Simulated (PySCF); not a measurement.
CrOBr4, SMILES [O]=[Cr]([Br])([Br])([Br])[Br], multiplicity 1. Heavy atoms are numbered as in [Cr:1](=[O:2])([Br:3])([Br:4])([Br:5])[Br:6].

Geometry optimised at r2SCAN-D4/def2-SVP. The spin state was assumed, not searched.

Method: HF/def2-TZVP (PySCF).

ESP charges are fitted to the potential on shells at 1.4 to 2.0 van der Waals radii. Atomic charges (e), one atom of each kind:

```tsv
atom	meta-Löwdin	IAO	Löwdin	ESP fit	Mulliken
Cr1	1.42	1.54	-0.73	-0.05	0.91
O2	-0.33	-0.37	-0.10	0.00	-0.48
Br3	-0.27	-0.29	0.21	0.01	-0.11
```
